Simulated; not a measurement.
Reactions of `[OH][SnH3]`.

Calculated with an electronic-structure code (gas phase, PBE0-D4/def2-TZVP geometries, no zero-point term in ΔE). CCSD(T)/CBS is the MP2 limit (def2-TZVPP, def2-QZVPP) plus CCSD(T) − MP2 in def2-TZVPP, frozen cores. This one scheme is used for every species, atoms too. Functionals use def2-TZVPP. No spin–orbit coupling; open shells (•) take unrestricted orbitals. Spin–orbit coupling would lower the free atoms: a little for F. Elements past krypton have def2 core potentials. For In, Sn outer-core shells are correlated without core-valence functions, so the limit isn't a true one: a few kJ/mol of doubt a bond, and 10 to 20 or more in all where bonds break to atoms. One conformer a species, not always the lowest.

```json
{"reaction": "`[OH][SnH3]` + `CC([SiH3])C=N` → `C[CH]([SiH3])[SnH3]` + `N=CO`", "B2PLYP (eV)": "0.15", "PBE-D4 (eV)": "0.04", "HF/CBS(def2) (eV)": "0.23", "CCSD(T)/CBS(def2) (eV)": "0.15"}
{"reaction": "`[OH][SnH3]` + `[CH3][AlH][CH3]` → `[CH3][Al]([CH3])[SnH3]` + H₂O", "B2PLYP (eV)": "-0.30", "PBE-D4 (eV)": "-0.47", "HF/CBS(def2) (eV)": "-0.17", "CCSD(T)/CBS(def2) (eV)": "-0.41"}
{"reaction": "`[OH][SnH3]` + F• → `[OH][SnH2]`• + H–F", "B2PLYP (eV)": "-2.68", "PBE-D4 (eV)": "-2.96", "HF/CBS(def2) (eV)": "-1.59", "CCSD(T)/CBS(def2) (eV)": "-2.69"}
{"reaction": "`[OH][SnH3]` + `N=CS` → `N=C[S][SnH3]` + H₂O", "B2PLYP (eV)": "-0.39", "PBE-D4 (eV)": "-0.50", "HF/CBS(def2) (eV)": "-0.30", "CCSD(T)/CBS(def2) (eV)": "-0.49"}
{"reaction": "`[OH][SnH3]` + `[F][InH][Cl]` → `[OH][SnH2][F]` + `[Cl][InH2]`", "B2PLYP (eV)": "-0.08", "PBE-D4 (eV)": "-0.08", "HF/CBS(def2) (eV)": "-0.11", "CCSD(T)/CBS(def2) (eV)": "-0.08"}
{"reaction": "`[OH][SnH3]` + `[CH3]`• → `[OH][SnH2]`• + CH₄", "B2PLYP (eV)": "-1.49", "PBE-D4 (eV)": "-1.63", "HF/CBS(def2) (eV)": "-1.09", "CCSD(T)/CBS(def2) (eV)": "-1.41"}
{"reaction": "`[OH][SnH3]` + `CNBF` → `FBN[CH2][SnH3]` + H₂O", "B2PLYP (eV)": "0.52", "PBE-D4 (eV)": "0.40", "HF/CBS(def2) (eV)": "0.68", "CCSD(T)/CBS(def2) (eV)": "0.41"}
{"reaction": "`[OH][SnH3]` + `OCS` → `SC[O][SnH3]` + H₂O", "B2PLYP (eV)": "-0.19", "PBE-D4 (eV)": "-0.26", "HF/CBS(def2) (eV)": "-0.08", "CCSD(T)/CBS(def2) (eV)": "-0.28"}
{"reaction": "`[OH][SnH3]` + `C[SiH2]BCl` → `[OH][SnH2][Cl]` + `B[SiH2]C`", "B2PLYP (eV)": "0.02", "PBE-D4 (eV)": "0.11", "HF/CBS(def2) (eV)": "-0.18", "CCSD(T)/CBS(def2) (eV)": "-0.01"}
{"reaction": "`[OH][SnH3]` + `[OH]`• → `[OH][SnH2]`• + H₂O", "B2PLYP (eV)": "-2.01", "PBE-D4 (eV)": "-2.21", "HF/CBS(def2) (eV)": "-1.18", "CCSD(T)/CBS(def2) (eV)": "-2.01"}
```

Largest T1 diagnostic: 0.017, for `[OH][SnH2]`•.

Wall times of runs on species here (2 to 14 atoms): PBE-D4/def2-TZVPP single point (24 runs), 0.2 to 5.5 s each on 2 to 4 threads, plus one NVIDIA H100 GPU for one of the runs; CCSD(T)/def2-QZVPP single point (10 runs), 0.75 s to 9.2 min each on 2 to 4 threads, plus one NVIDIA H100 GPU for 2 of the runs; PBE0-D4/def2-TZVP relaxation (24 runs), 0.76 to 98 s each on 2 to 4 threads, plus one NVIDIA H100 GPU for one of the runs; PBE0-D4/def2-TZVP vibrational analysis (18 runs), 0.8 s to 3.5 min each on 2 to 4 threads. They ran on various AMD EPYC, Arm Neoverse and Intel Xeon processors (where recorded). Some hosts and some GPUs were shared with other jobs. The program was a development build.
